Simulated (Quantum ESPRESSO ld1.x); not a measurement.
The run below uses ld1.x (Quantum ESPRESSO 7.5).

```
 &input
    zed=98.0,
    iswitch=1,
    rel=1,
    lsd=1,
    dft='SLA-VWN',
    config='[Rn] 5f10 7s2',
    verbosity='high',
    prefix='ld1',
    max_out_wfc=37,
    file_charge='ld1.rho',
 /
```

Command: `OMP_NUM_THREADS=1 ld1.x < ld1.in > ld1.out`

Output:

```
     Program LD1 v.7.5 starts

     --------------------------- All-electron run ----------------------------

     scalar relativistic calculation

     atomic number is 98.00
     dft =SLA-VWN   lsd =1 sic =0 latt =0  beta=0.20 tr2=1.0E-14
     Exchange-correlation= SLA-VWN
                           (   1   2   0   0   0   0   0)
     mesh =2149 r(mesh) =  99.38811 a.u. xmin = -8.00 dx = 0.00800
     1 Ry =  13.60569312 eV, c = 137.03599908

     n l     nl                  e(Ry)          e(Ha)          e(eV)
     1 0     1S 1( 1.00)   -9976.476322875   -4988.238161438-135736.8752979
     2 0     2S 1( 1.00)   -1911.935739893    -955.967869946 -26013.2109479
     2 1     2P 1( 3.00)   -1547.983517710    -773.991758855 -21061.3887014
     3 0     3S 1( 1.00)    -492.256577742    -246.128288871  -6697.4919345
     3 1     3P 1( 3.00)    -392.840956416    -196.420478208  -5344.8734991
     4 0     4S 1( 1.00)    -129.834158999     -64.917079499  -1766.4837242
     4 1     4P 1( 3.00)     -97.483022987     -48.741511494  -1326.3240955
     3 2     3D 1( 5.00)    -315.472478693    -157.736239347  -4292.2217339
     5 0     5S 1( 1.00)     -29.643266583     -14.821633292   -403.3171883
     5 1     5P 1( 3.00)     -19.327402524      -9.663701262   -262.9627076
     4 2     4D 1( 5.00)     -68.055461869     -34.027730935   -925.9417295
     6 0     6S 1( 1.00)      -4.221570374      -2.110785187    -57.4373910
     5 2     5D 1( 5.00)      -9.362958970      -4.681479485   -127.3895465
     4 3     4F 1( 7.00)     -37.896724210     -18.948362105   -515.6112000
     6 1     6P 1( 3.00)      -1.835619868      -0.917809934    -24.9748806
     5 3     5F 1( 7.00)      -0.376714013      -0.188357006     -5.1254553
     7 0     7S 1( 1.00)      -0.313412293      -0.156706147     -4.2641915
     1 0     1S 2( 1.00)   -9976.476359215   -4988.238179608-135736.8757923
     2 0     2S 2( 1.00)   -1911.933470841    -955.966735421 -26013.1800758
     2 1     2P 2( 3.00)   -1547.981323656    -773.990661828 -21061.3588498
     3 0     3S 2( 1.00)    -492.220290820    -246.110145410  -6696.9982258
     3 1     3P 2( 3.00)    -392.802941984    -196.401470992  -5344.3562864
     4 0     4S 2( 1.00)    -129.807231710     -64.903615855  -1766.1173598
     4 1     4P 2( 3.00)     -97.458043758     -48.729021879  -1325.9842357
     3 2     3D 2( 5.00)    -315.441485644    -157.720742822  -4291.8000519
     5 0     5S 2( 1.00)     -29.528595961     -14.764297980   -401.7570150
     5 1     5P 2( 3.00)     -19.185492965      -9.592746482   -261.0319297
     4 2     4D 2( 5.00)     -68.027932924     -34.013966462   -925.5671792
     6 0     6S 2( 1.00)      -4.076997350      -2.038498675    -55.4703748
     5 2     5D 2( 5.00)      -9.200515532      -4.600257766   -125.1793909
     4 3     4F 2( 7.00)     -37.858485257     -18.929242628   -515.0909325
     6 1     6P 2( 3.00)      -1.732526778      -0.866263389    -23.5722277
     5 3     5F 2( 3.00)      -0.225237770      -0.112618885     -3.0645160
     7 0     7S 2( 1.00)      -0.299428248      -0.149714124     -4.0739289

     final scf error:  7.4E-15 reached in  38 iterations

     Etot =  -65859.707972 Ry,  -32929.853986 Ha, -896066.975832 eV
     Total magnetization:    4.00 Bohr mag.

     Ekin =   79969.635029 Ry,   39984.817515 Ha, 1088042.313365 eV
     Encl = -169091.337504 Ry,  -84545.668752 Ha,-2300604.847832 eV
     Eh   =   24291.204996 Ry,   12145.602498 Ha,  330498.680763 eV
     Exc  =   -1029.210493 Ry,    -514.605247 Ha,  -14003.122127 eV

     normalization and overlap integrals

     s(1S/1S) =  1.000000  <r> =   0.0124  <r2> =    0.0002  r(max) =   0.0072
     s(1S/2S) = -0.063753
     s(1S/3S) = -0.027701
     s(1S/4S) = -0.014204
     s(1S/5S) = -0.007353
     s(1S/6S) = -0.003283
     s(1S/7S) = -0.000951
     s(2S/2S) =  1.000000  <r> =   0.0519  <r2> =    0.0032  r(max) =   0.0438
     s(2S/3S) = -0.018500
     s(2S/4S) = -0.009008
     s(2S/5S) = -0.004605
     s(2S/6S) = -0.002049
     s(2S/7S) = -0.000593
     s(2P/2P) =  1.000000  <r> =   0.0494  <r2> =    0.0030  r(max) =   0.0382
     s(2P/3P) = -0.013618
     s(2P/4P) = -0.006340
     s(2P/5P) = -0.003111
     s(2P/6P) = -0.001195
     s(3S/3S) =  1.000000  <r> =   0.1342  <r2> =    0.0207  r(max) =   0.1238
     s(3S/4S) = -0.006741
     s(3S/5S) = -0.003303
     s(3S/6S) = -0.001456
     s(3S/7S) = -0.000421
     s(3P/3P) =  1.000000  <r> =   0.1401  <r2> =    0.0228  r(max) =   0.1289
     s(3P/4P) = -0.005445
     s(3P/5P) = -0.002560
     s(3P/6P) = -0.000975
     s(4S/4S) =  1.000000  <r> =   0.2888  <r2> =    0.0941  r(max) =   0.2756
     s(4S/5S) = -0.002454
     s(4S/6S) = -0.001051
     s(4S/7S) = -0.000303
     s(4P/4P) =  1.000000  <r> =   0.3142  <r2> =    0.1121  r(max) =   0.2985
     s(4P/5P) = -0.001951
     s(4P/6P) = -0.000724
     s(3D/3D) =  1.000000  <r> =   0.1279  <r2> =    0.0191  r(max) =   0.1055
     s(3D/4D) = -0.004000
     s(3D/5D) = -0.001678
     s(5S/5S) =  1.000000  <r> =   0.5886  <r2> =    0.3873  r(max) =   0.5616
     s(5S/6S) = -0.000722
     s(5S/7S) = -0.000205
     s(5P/5P) =  1.000000  <r> =   0.6673  <r2> =    0.4998  r(max) =   0.6282
     s(5P/6P) = -0.000489
     s(4D/4D) =  1.000000  <r> =   0.3249  <r2> =    0.1213  r(max) =   0.3009
     s(4D/5D) = -0.001438
     s(6S/6S) =  1.000000  <r> =   1.2971  <r2> =    1.8821  r(max) =   1.1818
     s(6S/7S) = -0.000114
     s(5D/5D) =  1.000000  <r> =   0.7736  <r2> =    0.6798  r(max) =   0.7026
     s(4F/4F) =  1.000000  <r> =   0.3157  <r2> =    0.1160  r(max) =   0.2564
     s(4F/5F) = -0.000742
     s(6P/6P) =  1.000000  <r> =   1.6520  <r2> =    3.0870  r(max) =   1.4434
     s(5F/5F) =  1.000000  <r> =   1.1897  <r2> =    1.7813  r(max) =   0.8720
     s(7S/7S) =  1.000000  <r> =   3.8488  <r2> =   16.8641  r(max) =   3.2124
     s(1S/1S) =  1.000000  <r> =   0.0124  <r2> =    0.0002  r(max) =   0.0072
     s(1S/2S) = -0.063753
     s(1S/3S) = -0.027702
     s(1S/4S) = -0.014202
     s(1S/5S) = -0.007366
     s(1S/6S) = -0.003257
     s(1S/7S) = -0.000923
     s(2S/2S) =  1.000000  <r> =   0.0519  <r2> =    0.0032  r(max) =   0.0438
     s(2S/3S) = -0.018501
     s(2S/4S) = -0.009007
     s(2S/5S) = -0.004613
     s(2S/6S) = -0.002033
     s(2S/7S) = -0.000576
     s(2P/2P) =  1.000000  <r> =   0.0494  <r2> =    0.0030  r(max) =   0.0382
     s(2P/3P) = -0.013619
     s(2P/4P) = -0.006340
     s(2P/5P) = -0.003118
     s(2P/6P) = -0.001174
     s(3S/3S) =  1.000000  <r> =   0.1342  <r2> =    0.0207  r(max) =   0.1238
     s(3S/4S) = -0.006741
     s(3S/5S) = -0.003309
     s(3S/6S) = -0.001445
     s(3S/7S) = -0.000408
     s(3P/3P) =  1.000000  <r> =   0.1401  <r2> =    0.0228  r(max) =   0.1289
     s(3P/4P) = -0.005445
     s(3P/5P) = -0.002566
     s(3P/6P) = -0.000958
     s(4S/4S) =  1.000000  <r> =   0.2888  <r2> =    0.0941  r(max) =   0.2756
     s(4S/5S) = -0.002458
     s(4S/6S) = -0.001042
     s(4S/7S) = -0.000294
     s(4P/4P) =  1.000000  <r> =   0.3142  <r2> =    0.1121  r(max) =   0.2985
     s(4P/5P) = -0.001955
     s(4P/6P) = -0.000711
     s(3D/3D) =  1.000000  <r> =   0.1279  <r2> =    0.0191  r(max) =   0.1055
     s(3D/4D) = -0.004001
     s(3D/5D) = -0.001682
     s(5S/5S) =  1.000000  <r> =   0.5879  <r2> =    0.3864  r(max) =   0.5616
     s(5S/6S) = -0.000717
     s(5S/7S) = -0.000200
     s(5P/5P) =  1.000000  <r> =   0.6664  <r2> =    0.4985  r(max) =   0.6282
     s(5P/6P) = -0.000481
     s(4D/4D) =  1.000000  <r> =   0.3248  <r2> =    0.1213  r(max) =   0.3009
     s(4D/5D) = -0.001441
     s(6S/6S) =  1.000000  <r> =   1.3042  <r2> =    1.9039  r(max) =   1.1818
     s(6S/7S) = -0.000110
     s(5D/5D) =  1.000000  <r> =   0.7727  <r2> =    0.6785  r(max) =   0.7026
     s(4F/4F) =  1.000000  <r> =   0.3157  <r2> =    0.1159  r(max) =   0.2585
     s(4F/5F) = -0.000732
     s(6P/6P) =  1.000000  <r> =   1.6731  <r2> =    3.1710  r(max) =   1.4550
     s(5F/5F) =  1.000000  <r> =   1.2301  <r2> =    1.9567  r(max) =   0.8720
     s(7S/7S) =  1.000000  <r> =   3.9295  <r2> =   17.5833  r(max) =   3.2905

     ------------------------ End of All-electron run ------------------------
```

Run on one thread of a shared host, so times are rough (Intel(R) Xeon(R) Processor @ 2.60GHz): 1 s of CPU time, 1 s wall, 38 iterations on 2149 mesh points.
